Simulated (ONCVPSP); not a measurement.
## B: what ONCVPSP 4.0.1 does with a changed input

Command:

```bash
oncvpsp.x < B.dat > B.out
```

Input:

```
# ATOM AND REFERENCE CONFIGURATION
# atsym  z   nc   nv     iexc    psfile
  B 5.00    0    3        3      upf
#
#   n    l    f
    1    0    2.00
    2    0    2.00
    2    1    1.00
#
# PSEUDOPOTENTIAL AND OPTIMIZATION
# lmax
    2
#
#   l,   rc,      ep,       ncon, nbas, qcut
    0    0.50    0.00    3    8   26.10
    1    3.55    0.00    4   14    4.90
    2    2.70    0.29    4    7    4.20
#
# LOCAL POTENTIAL
# lloc, lpopt,  rc(5),   dvloc0
    4    4    0.40   -1.00
#
# VANDERBILT-KLEINMAN-BYLANDER PROJECTORs
# l, nproj, debl
    0    2    2.10
    1    3    0.90
    2    2    0.70
#
# MODEL CORE CHARGE
# icmod, fcfact, rcfact
    0    0.00    0.00
#
# LOG DERIVATIVE ANALYSIS
# epsh1, epsh2, depsh
   -8.00    5.00    0.04
#
# OUTPUT GRID
# rlmax, drl
    6.00    0.01
#
# TEST CONFIGURATIONS
# ncnf
    4
# nvcnf
#   n    l    f
    3
    1    0    2.00
    2    0    2.00
    2    1    0.00
#
    3
    1    0    2.00
    2    0    1.00
    2    1    0.00
#
    3
    1    0    2.00
    2    0    0.00
    2    1    0.00
#
    3
    1    0    2.00
    2    0    1.00
    2    1    1.00
#
```

This is an input that runs to its end, with one change: nbas of l = 1 set to 14. The unchanged file is no sound one. Note: ghosts flagged at negative energy: d at -18.1 eV; no localised positive-energy state flagged. A true bound ghost makes a file unfit for plane-wave use.

**Question.** How does the run end?

**Answer.** The program refuses the input: "test_data: must have ncon+2 <= nbas <= ncon+5, l= 1".

```
ONCVPSP  (Optimized Norm-Conservinng Vanderbilt PSeudopotential)
scalar-relativistic version 4.0.1

test_data: must have ncon+2 <= nbas <= ncon+5, l=   1
ERROR: test_data found   1 ERROR; stopping
```
